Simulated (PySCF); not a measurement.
## Ionisation energy of Cf by level of theory

Cf [Rn] 5f10 7s2 (high-spin determinant) → Cf⁺ [Rn] 5f10 7s1 (high-spin determinant), as a difference of total energies. Computed with PySCF 2.14 in cc-pVDZ-X2C, with the spin-free X2C one-electron Hamiltonian (Gaussian nucleus). Correlated levels: valence: [Xe] 4f14 5d10 frozen. The calculations carry no spin-orbit coupling.

```json
{"method": "UHF", "ionisation energy (eV)": "5.077", "error (eV)": "-1.205"}
{"method": "MP2 (valence)", "ionisation energy (eV)": "6.146", "error (eV)": "-0.136"}
{"method": "SCS-MP2 (valence)", "ionisation energy (eV)": "6.150", "error (eV)": "-0.132"}
{"method": "CCSD (valence)", "ionisation energy (eV)": "5.991", "error (eV)": "-0.291"}
{"method": "CCSD(T) (valence)", "ionisation energy (eV)": "6.095", "error (eV)": "-0.187"}
```

Reference: 6.282 eV (measured; NIST Atomic Spectra Database, ionization energies).

Errors of the correlated levels include the incompleteness of this basis and the frozen core.

One determinant can mix LS terms or lose the atom's symmetry, so its energy needn't be that of a pure term.
